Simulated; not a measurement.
PBE exchange is replaced step by step with exact exchange (0 % is PBE, 25 % PBE0; no dispersion term), basis def2-SVP. System: Mn(dme)(tfac)2 (C14H18F6MnO6). Total charge 0; sextet. Geometry: PBE-D4/def2-SVP, each spin state at its own.

Geometry of the sextet:

Cartesian coordinates in Å:
```
Mn 0.1655 0.4898 -0.0572
O 0.6335 2.6975 0.3002
C 0.8675 3.5962 -0.7835
C -0.2695 3.1772 1.3079
C -1.7131 2.9297 0.8805
O -1.8660 1.5641 0.4931
C -2.7307 0.7732 1.3147
H 1.4337 4.4857 -0.4289
H -0.0796 3.9308 -1.2612
H 1.4513 3.0390 -1.5372
H -0.0353 2.5891 2.2164
H -0.0889 4.2573 1.5075
H -2.4017 3.1932 1.7124
H -1.9871 3.5638 0.0076
H -3.7573 1.2008 1.3217
H -2.3389 0.6877 2.3501
H -2.7526 -0.2334 0.8574
O 1.7723 -0.8724 -0.0604
C 1.9149 -1.8285 0.7637
C 2.6192 -3.0685 0.2612
C 1.4148 -1.8144 2.1041
C 0.6504 -0.7647 2.6223
C 0.1796 -0.8328 4.0860
F 0.6446 0.2339 4.7769
F 0.5792 -1.9487 4.7329
F -1.1769 -0.7896 4.1477
O 0.2618 0.2971 2.0268
H 3.4121 -2.7860 -0.4574
H 1.8729 -3.6796 -0.2908
H 3.0387 -3.6887 1.0754
H 1.6259 -2.6725 2.7538
O 0.4100 0.8665 -2.0909
C 0.3597 -0.0225 -3.0040
C 1.0517 0.3149 -4.3066
C -0.2740 -1.2906 -2.8703
C -0.9234 -1.7269 -1.7032
C -1.4691 -3.1684 -1.6645
F -0.6803 -3.9296 -0.8593
F -1.5027 -3.7657 -2.8777
F -2.7159 -3.1974 -1.1545
O -1.0913 -1.0981 -0.6115
H 2.1457 0.3750 -4.1251
H 0.7297 1.3199 -4.6465
H 0.8626 -0.4255 -5.1054
H -0.2430 -1.9779 -3.7243
```

Single mean-field runs in def2-SVP are fitted with def2-universal-jkfit. At PBE with 5 % exact exchange/def2-SVP, PBE with 10 % exact exchange/def2-SVP, PBE with 15 % exact exchange/def2-SVP, PBE with 35 % exact exchange/def2-SVP and others the charge 0 doublet is spin-contaminated (final ⟨S²⟩ up to 1.03, 0.75 for a pure state).

HOMO and LUMO are taken over both spins.

```csv
exact exchange (%),HOMO (eV),LUMO (eV),gap (eV),⟨S²⟩,doublet − sextet (kJ/mol)
5,-4.24,-2.27,1.98,8.756,85.1
10,-4.67,-2.09,2.58,8.756,118.8
35,-6.73,-1.22,5.51,8.754,252.9
50,-7.67,-0.70,6.97,8.753,309.1
```

Q: Fit a straight line to the column «doublet − sextet (kJ/mol)» against the share of exact exchange and predict its value at 15 %.

A: With x = exact exchange (%) and y = doublet − sextet (kJ/mol): mean x = 25, mean y = 191.5; Σ(x − x̄)(y − ȳ) = 6773, Σ(x − x̄)² = 1350; slope b = 5.017, intercept a = ȳ − b·x̄ = 66.07. The residuals of the fitted rows reach 11.2. At x = 15 the line gives 66.07 + (5.017 × 15) = 141.3; the run gave 150.3, 9.0 more than the line.

Cost: 10 timed runs behind this (inputs of 45 atoms) took 6 to 14 s of wall time each (median 8 s), on one NVIDIA H100 GPU, with 2 threads of AMD EPYC 7R13. Launch command: `dft run in.yaml --threads 2 --pin off --events-out ev --progress --plain --max-ram 31744MiB --backend cuda --devices 0, --max-vram 18GiB`. The hosts and some GPUs were shared, and the program was a development build.
